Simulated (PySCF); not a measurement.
## One change to the structure, seen by NMR

Starting compound: `O=CNC1=C[SiH2]C=C1`, C$_{5}$H$_{7}$NOSi.

1H NMR (400 MHz, computed): δ 8.47 (d, 1H), 6.77 (t, 1H), 6.70 (d, 1H), 6.51 (m, 1H), 6.38 (br, 1H), 4.79 (m, 2H). 13C{1H} NMR (computed): δ 160.2 (CH), 153.9 (C), 153.1 (CH), 139.9 (CH), 107.0 (CH).

[PySCF: PBE0/pcSseg-1 with gauge-including orbitals; structure optimised with GFN2-xTB; no relativistic terms; rapidly exchanging positions averaged; a single conformation; no solvent model]

References, each an isolated molecule treated in the same way: TMS for 1H and 13C. Where no couplings were computed, multiplicities follow the n + 1 count of equivalent neighbours, and m marks all less simple cases (inequivalent or close neighbours, rings, F or P nearby). Acid and N–H amide carbonyl carbons lie up to 10 ppm further downfield in solution (hydrogen bonding). Shifts are as computed. Against solution values, carbons near 30 ppm lie about +3 ppm off and those near 130 ppm about +5 ppm. Of 1211 compounds with measured shifts, 218 miss one by over three times the rms of a fit or turn the order of signals round; such compounds aren't used in these exercises. OH and NH positions are gas-phase values without hydrogen bonding to other molecules.

Problem. What are the spectra after this edit: SiH2 inserted into a C-C bond, giving `O=CNC1=C[SiH2]C=C[SiH2]1`?

Solution. 1H NMR (400 MHz, computed): δ 7.92 (d, 1H), 7.44 (m, 1H), 6.92 (m, 1H), 6.59 (br, 1H), 5.78 (t, 1H), 5.32 (m, 2H), 4.79 (m, 2H). 13C{1H} NMR (computed): δ 165.1 (CH), 162.2 (CH), 151.6 (C), 142.3 (CH), 117.1 (CH).

Problem. What are the spectra after this edit: H on C replaced by C2H5, giving `CCC1=CC(NC=O)=C[SiH2]1`?

Solution. 1H NMR (400 MHz, computed): δ 8.40 (s, 1H), 8.15 (d, 1H), 6.46 (br, 1H), 4.51 (m, 2H), 4.43 (m, 1H), 2.63 (q, 2H), 1.30 (t, 3H). 13C{1H} NMR (computed): δ 163.0 (C), 160.2 (C), 158.6 (CH), 143.1 (CH), 97.1 (CH), 31.8 (CH2), 13.7 (CH3).

Problem. What are the spectra after this edit: H on Si replaced by vinyl, giving `C=C[Si@H]1C=CC(NC=O)=C1`?

Solution. 1H NMR (400 MHz, computed): δ 8.86 (d, 1H), 8.17 (d, 1H), 6.63 (m, 1H), 6.49 (br, 1H), 6.48 (m, 1H), 6.47 (m, 1H), 6.27 (m, 1H), 4.85 (m, 1H), 4.65 (d, 1H). 13C{1H} NMR (computed): δ 160.0 (C), 158.7 (CH), 154.4 (CH), 146.5 (CH2), 142.3 (CH), 140.7 (CH), 104.0 (CH).

Problem. What are the spectra after this edit: SiH2 inserted into a N-C bond, giving `O=CN[SiH2]C1=C[SiH2]C=C1`?

Solution. 1H NMR (400 MHz, computed): δ 8.45 (s, 1H), 7.54 (d, 1H), 6.97 (t, 1H), 6.32 (m, 1H), 5.25 (s, 2H), 4.66 (m, 2H), 4.16 (br s, 1H). 13C{1H} NMR (computed): δ 168.2 (CH), 167.9 (C), 160.0 (CH), 152.7 (CH), 134.4 (CH).

Run times: 5 timed runs behind this (PBE0/pcSseg-1 NMR shielding; inputs of 15 to 21 atoms) took 72 s to 2.1 min of wall time each (median 86 s), on one thread of AMD EPYC or Arm Neoverse N1. The hosts were shared with other jobs, which can slow a run.
